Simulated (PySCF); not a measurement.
Isomers of C6H8N2, mass 108.069 u with the commonest isotopes. Method used: PBE0/pcSseg-1 in PySCF (dipole) on a GFN2-xTB geometry, gas phase. One conformer each, none proved a minimum here; rigid rotors.

Task: Order these by out-of-plane moment Σ m c² = (Ia + Ib − Ic)/2, smallest first.
A. `[cH:1]1[n:2][nH:3][cH:4][c:5]1[CH:6]1[CH2:7][CH2:8]1` with C4–C5–C6–C7 -35°
B. `NC1=CC=CC=C1N` (o-phenylenediamine)
C. `[CH3:1][NH:2][c:3]1[cH:4][cH:5][cH:6][cH:7][n:8]1` with C1–N2–C3–C4 14°

Result: B (0.66 u·Å²), C (1.94 u·Å²), A (19.80 u·Å²).

Task: Order these by rotational constant A, smallest first.
A. `[cH:1]1[n:2][nH:3][cH:4][c:5]1[CH:6]1[CH2:7][CH2:8]1` with C4–C5–C6–C7 -35°
B. `[CH3:1][NH:2][c:3]1[cH:4][cH:5][cH:6][cH:7][n:8]1` with C1–N2–C3–C4 14°
C. o-phenylenediamine (`NC1=CC=CC=C1N`)

Result: C (3319 MHz), B (5186 MHz), A (6106 MHz).

Task: Order these by dipole moment, smallest first.
A. `[cH:1]1[n:2][nH:3][cH:4][c:5]1[CH:6]1[CH2:7][CH2:8]1` with C4–C5–C6–C7 -35°
B. o-phenylenediamine (`NC1=CC=CC=C1N`)
C. `[CH3:1][NH:2][c:3]1[cH:4][cH:5][cH:6][cH:7][n:8]1` with C1–N2–C3–C4 14°

Result: B (1.60 D), C (2.04 D), A (2.29 D).

```json
{"SMILES": "Nc1ccccc1N", "point group": "C2", "Ia (u·Å²)": "152.29", "Ib (u·Å²)": "223.80", "Ic (u·Å²)": "374.77", "κ": "-0.08", "μa (D)": "1.60", "μb (D)": "0.00", "μc (D)": "0.00"}
{"SMILES": "CNc1ccccn1", "point group": "C1", "Ia (u·Å²)": "97.45", "Ib (u·Å²)": "318.61", "Ic (u·Å²)": "412.17", "κ": "-0.82", "μa (D)": "1.43", "μb (D)": "1.41", "μc (D)": "0.37"}
{"SMILES": "c1n[nH]cc1C1CC1", "point group": "Cs", "Ia (u·Å²)": "82.77", "Ib (u·Å²)": "365.09", "Ic (u·Å²)": "408.27", "κ": "-0.94", "μa (D)": "1.25", "μb (D)": "1.92", "μc (D)": "0.00"}
```

Timing: 3 timed runs behind this (PBE0/pcSseg-1 NMR shielding; inputs of 16 atoms) took 19 s to 2 min of wall time each, on one thread of Intel Xeon at 2.5 GHz (where recorded). Some hosts were shared with other jobs.
